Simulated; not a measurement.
Reactions of CH6AlBO, SMILES `C[BH][AlH][OH]`.

Calculated with an electronic-structure code (gas phase, PBE0-D4/def2-TZVP geometries, no zero-point term in ΔE). CCSD(T)/CBS adds triple-zeta CCSD(T) − MP2 to the extrapolated MP2 energy (def2 sets, frozen cores). This one scheme is used for every species. For Se outer-core shells are correlated without core-valence functions, which leaves a few kJ/mol of doubt a bond. Scalar relativity is left out up to krypton. One conformer a species, not always the lowest. Close contacts that the SMILES don't draw, and that count in the energies: Se···Al 2.72 Å in `[OH][AlH][CH2][SeH]`.

(1) Order these by ΔE at CCSD(T)/CBS, lowest first. (An estimate is asked.)
A. `C[BH][AlH][OH]` → `BO[CH2][AlH2]`
B. `C[BH][AlH][OH]` + `C[SiH2]C(F)(F)F` → `C[BH][AlH][SiH2]C` + `OC(F)(F)F`
C. `C[BH][AlH][OH]` + `NC[SeH]` → `CBN` + `[OH][AlH][CH2][SeH]`
D. `C[BH][AlH][OH]` + `N[SiH3]` → `[OH][AlH][NH][SiH3]` + `BC`
E. `C[BH][AlH][OH]` + `COC[SiH2]O` → `[OH][AlH][SiH2]O` + `CBCOC`
F. `C[BH][AlH][OH]` + `F[Si]1([AlH2])C[SiH2]1` → `C[BH][AlH][AlH2]` + `O[Si]1(F)C[SiH2]1`
G. `C[BH][AlH][OH]` + `[SiH3]S` → `CBS[SiH3]` + `[OH][AlH2]`
H. `C[BH][AlH][OH]` + NH₃ → `CBN` + `[OH][AlH2]`

Largest T1 diagnostic: 0.015, for `F[Si]1([AlH2])C[SiH2]1`.

## Answers

(1) C (-2.84 eV), H (-1.80 eV), D (-1.44 eV), G (-1.34 eV), E (-0.47 eV), A (+0.90 eV), F (+1.01 eV), B (+1.48 eV).

Wall times of runs on species here (4 to 15 atoms): PBE0-D4/def2-TZVP relaxation (21 runs), 2.4 s to 2.1 min each; PBE0-D4/def2-TZVP vibrational analysis (17 runs), 7.5 s to 5.3 min each. They ran on 2 to 4 threads of various AMD EPYC, Arm Neoverse and Intel Xeon processors (where recorded). Some hosts were shared, and the program was a development build.
